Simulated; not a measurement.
Program: an electronic-structure code. Geometries: PBE0-D4/def2-TZVP. ΔE: electronic, gas phase. CBS: MP2 limit from def2 TZ/QZ plus the TZ coupled-cluster correction, frozen cores. Elements past krypton have def2 core potentials. For Sn, Y outer-core shells are correlated without core-valence functions, which leaves a few kJ/mol of doubt a bond. Each species was taken in one conformer, which may not be the lowest.

Consider the redistribution: `[CH3][Y]([NH2])[F]` + `[CH3][Sn]([CH3])([CH3])[Cl]` → `[CH3][Y]([CH3])[NH2]` + `[CH3][Sn]([CH3])([F])[Cl]`.

`[CH3][Y]([NH2])[F]`:

Z-matrix (Å, degrees):
```
C
Y 1 2.370
H 1 1.099 2 113.0
H 1 1.099 2 112.8 3 119.2
H 1 1.099 2 112.9 3 -120.5
N 2 2.135 1 117.6 3 122.9
F 2 2.006 1 120.8 3 -57.3
H 2 2.846 1 100.7 3 122.8
H 6 1.013 2 128.4 1 179.9
```

`[CH3][Sn]([CH3])([CH3])[Cl]`:

Cartesian coordinates in Å:
```
C -1.372 -1.526 -0.273
Sn 0.280 -0.182 -0.141
C 0.071 1.550 -1.369
C 0.866 0.257 1.862
Cl 2.101 -1.364 -1.063
H -1.150 -2.432 0.289
H -2.271 -1.061 0.135
H -1.546 -1.788 -1.317
H 0.990 2.135 -1.335
H -0.758 2.167 -1.016
H -0.121 1.248 -2.398
H 0.080 0.816 2.373
H 1.779 0.852 1.853
H 1.051 -0.672 2.400
```

`[CH3][Y]([CH3])[NH2]`:

Cartesian coordinates in Å:
```
C 1.312 -0.937 -1.505
Y -0.444 -0.066 -0.186
C -0.295 -0.438 2.143
N -1.420 1.707 -0.856
H 2.045 -1.494 -0.905
H 1.874 -0.146 -2.022
H 0.979 -1.626 -2.295
H 0.043 -1.452 2.397
H -1.224 -0.267 2.704
H 0.449 0.241 2.587
H -1.330 2.144 -1.766
H -1.988 2.333 -0.295
```

`[CH3][Sn]([CH3])([F])[Cl]`:

Cartesian coordinates in Å:
```
C -1.494 -0.804 -0.896
Sn 0.337 -0.447 0.108
C 0.973 1.458 0.779
F 0.274 -1.548 1.686
Cl 2.052 -1.373 -1.169
H -2.324 -0.463 -0.278
H -1.501 -0.277 -1.850
H -1.580 -1.876 -1.069
H 1.904 1.328 1.329
H 0.217 1.889 1.434
H 1.142 2.113 -0.075
```

```
                      species  CCSD(T)/def2-TZVPP energy (Eh)
         `[CH3][Y]([NH2])[F]`                      -233.73049
`[CH3][Sn]([CH3])([CH3])[Cl]`                      -792.96435
       `[CH3][Y]([CH3])[NH2]`                      -173.72614
  `[CH3][Sn]([CH3])([F])[Cl]`                      -852.90045
```

(1) Work out ΔE.

Largest T1 diagnostic among the species: 0.013.

Results:

(1) ΔE = (-173.72614) + (-852.90045) − (-233.73049) − (-792.96435) = 0.06825 Eh = +42.8 kcal/mol. CCSD(T)/CBS gives +43.0 kcal/mol.

The D4 term adds +0.9 kcal/mol with B3LYP and +0.5 kcal/mol with PBE0; it sums over pairs of atoms, weighted by their polarisabilities, and B3LYP, whose exchange is more repulsive, gets the larger term. From PBE to PBE0 (25 % exact exchange), in def2-TZVPP and without D4, ΔE moves by +0.9 kcal/mol.

B3LYP here is the variant with VWN-RPA as its local correlation; programs differ in this.

Wall times of runs on species here (9 to 14 atoms): PBE0-D4/def2-TZVPP single point (4 runs), 2.1 to 14 s each on 2 to 4 threads, plus one NVIDIA H100 GPU for one of the runs; PBE0-D4/def2-TZVP relaxation (4 runs), 8 s to 2.3 min each on 2 to 4 threads, plus one NVIDIA H100 GPU for 2 of the runs; CCSD(T)/def2-TZVPP single point (4 runs), 6 s to 3.8 min each on 2 to 4 threads, plus one NVIDIA H100 GPU for 2 of the runs; PBE0-D4/def2-TZVP vibrational analysis (3 runs), 75 s to 2.7 min each on 2 to 4 threads, plus one NVIDIA H100 GPU for one of the runs. They ran on AMD EPYC 7R13 or Arm Neoverse V1. The hosts and some GPUs were shared with other jobs. The program was a development build.
